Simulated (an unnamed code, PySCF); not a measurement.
Energy difference R1 + R2 → P1 + P2, each structure at its B3LYP-D3(BJ)/def2-SVP stationary point, reached from a drawn start (curvature not checked).
R1, C5H14O2Si (SMILES CCO[SiH](C)OCC) (charge 0, multiplicity 1):
| atom | x (Å) | y (Å) | z (Å) |
|---|---|---|---|
| C | 3.4849 | -0.8495 | 0.3416 |
| C | 2.1484 | -0.4300 | -0.2408 |
| O | 1.5462 | 0.5298 | 0.6118 |
| Si | 0.0074 | 1.1205 | 0.4482 |
| C | -0.2095 | 2.0810 | -1.1455 |
| O | -1.0139 | -0.1985 | 0.4590 |
| C | -2.4187 | -0.1792 | 0.3092 |
| C | -2.9573 | -1.5944 | 0.4124 |
| H | 4.1497 | 0.0220 | 0.4462 |
| H | 3.3448 | -1.2933 | 1.3393 |
| H | 3.9775 | -1.5912 | -0.3073 |
| H | 2.2928 | -0.0028 | -1.2528 |
| H | 1.4843 | -1.3069 | -0.3505 |
| H | -0.2228 | 1.9861 | 1.6353 |
| H | 0.5158 | 2.9086 | -1.2039 |
| H | -1.2207 | 2.5148 | -1.2170 |
| H | -0.0604 | 1.4303 | -2.0227 |
| H | -2.8808 | 0.4579 | 1.0894 |
| H | -2.6982 | 0.2607 | -0.6687 |
| H | -2.6997 | -2.0311 | 1.3895 |
| H | -4.0531 | -1.6056 | 0.2992 |
| H | -2.5167 | -2.2295 | -0.3718 |
P1: C3H9O2Si (SMILES CCO[SiH](C)[O]), charge 0, multiplicity 2.
P2, C2H6 (SMILES CC) (charge 0, multiplicity 1):
```xyz
8

C      0.000     0.000     0.764
C      0.000     0.000    -0.764
H      0.000     1.025     1.168
H     -0.888    -0.513     1.168
H      0.888    -0.513     1.168
H      0.000    -1.025    -1.168
H     -0.888     0.513    -1.168
H      0.888     0.513    -1.168
```
R2: H atom, charge 0, multiplicity 2.

```csv
level,reaction energy (kJ/mol),"minus MP2/CBS(cc-pV(T+d)Z, cc-pV(Q+d)Z) + ΔCCSD(T)/cc-pV(D+d)Z",cost
HF/cc-pV(D+d)Z,-90.0,-56.6,-
HF/cc-pV(T+d)Z,-90.4,-57.1,-
HF/cc-pV(Q+d)Z,-90.4,-57.0,-
SVWN5/def2-TZVPP,-14.6,18.7,×0.8
PBE/def2-TZVPP,-53.1,-19.7,×1
BLYP/def2-TZVPP,-81.1,-47.7,×1
r2SCAN/def2-TZVPP,-58.6,-25.2,×2
B3LYP/def2-TZVPP,-71.4,-38.1,×2
PBE0/def2-TZVPP,-49.3,-15.9,×2
M06-2X/def2-TZVPP,-32.8,0.6,-
wB97X-V/def2-TZVPP,-41.0,-7.6,×5
wB97M-V/def2-TZVPP,-41.4,-8.0,×5
MP2/cc-pV(D+d)Z,-6.7,26.6,-
MP2/cc-pV(T+d)Z,-0.4,33.0,×2
MP2/cc-pV(Q+d)Z,2.8,36.2,×6
"MP2/CBS(cc-pV(T+d)Z, cc-pV(Q+d)Z)",5.2,38.5,×8
SCS-MP2/cc-pV(D+d)Z,-26.5,6.8,-
SCS-MP2/cc-pV(T+d)Z,-23.5,9.8,-
SCS-MP2/cc-pV(Q+d)Z,-20.7,12.7,-
CCSD/cc-pV(D+d)Z,-51.9,-18.6,-
CCSD(T)/cc-pV(D+d)Z,-45.3,-11.9,×20
"MP2/CBS(cc-pV(T+d)Z, cc-pV(Q+d)Z) + ΔCCSD(T)/cc-pV(D+d)Z",-33.4,0.0,×20
```

 The comparison column counts from a level with limits of its own.

P less R. No zero-point or thermal terms; singlets are restricted closed shells; open shells are unrestricted. One arrangement of each flexible species, with no search for the lowest.

Cores are frozen in the correlated methods. CBS: X⁻³ extrapolation of the correlation energy, Hartree–Fock from the larger set.

Run with the unnamed code (Gaussian basis) for Hartree–Fock, density functionals and correlated methods; PySCF for M06-2X. Each number belongs to the level named beside it.

Costs are rough ratios of core time to PBE/def2-TZVPP (about 60 s over the structures, on one shared machine); a dash marks a level with no comparable run of its own.

The unnamed code is an electronic-structure program.
